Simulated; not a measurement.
Wavefunction ladder for `C[Si@H]1C[C@H]1Cl`

Cartesian coordinates in Å:
```
C 0.4873 -1.7779 -0.1924
Si 0.5076 0.0363 -0.5806
C -1.0213 1.0470 -0.3191
C 0.0680 1.2532 0.7466
Cl -0.3193 0.7378 2.3903
H 1.4881 -2.1284 0.0691
H 0.1304 -2.3618 -1.0434
H -0.1730 -1.9587 0.6580
H 1.4834 0.4789 -1.6027
H -1.9040 0.5183 0.0296
H -1.2668 1.9169 -0.9203
H 0.5197 2.2385 0.7650
```

Charge 0, multiplicity 1. Geometry: relaxed with PBE0-D4/def2-TZVP. Frozen core, restricted reference, the Gaussian-basis code of the program. CBS rows extrapolate triple and quadruple zeta; past MP2 they add the triple-zeta difference.

| basis | HF (Eh) | MP2 corr. |
| --- | --- | --- |
| def2-TZVPP | -866.14097 | -0.82694 |
| def2-QZVPP | -866.16821 | -0.88787 |

(1) Estimate the CCSD correlation energy and the (T) correction in each basis where they were run (hartree).

Results:

(1) 
```csv
basis,CCSD corr.,(T)
def2-TZVPP,-0.88268,-0.03859
CBS(def2),-0.98875,as TZ
```

Wall-clock times of runs on this molecule (12 atoms): PBE0-D4/def2-TZVPP single point, 3.8 s; MP2/def2-QZVPP single point, 36 s; PBE0-D4/def2-TZVP relaxation, 52 s. They ran on 4 threads of Arm Neoverse V1. The hosts were shared with other jobs. The program was a development build.
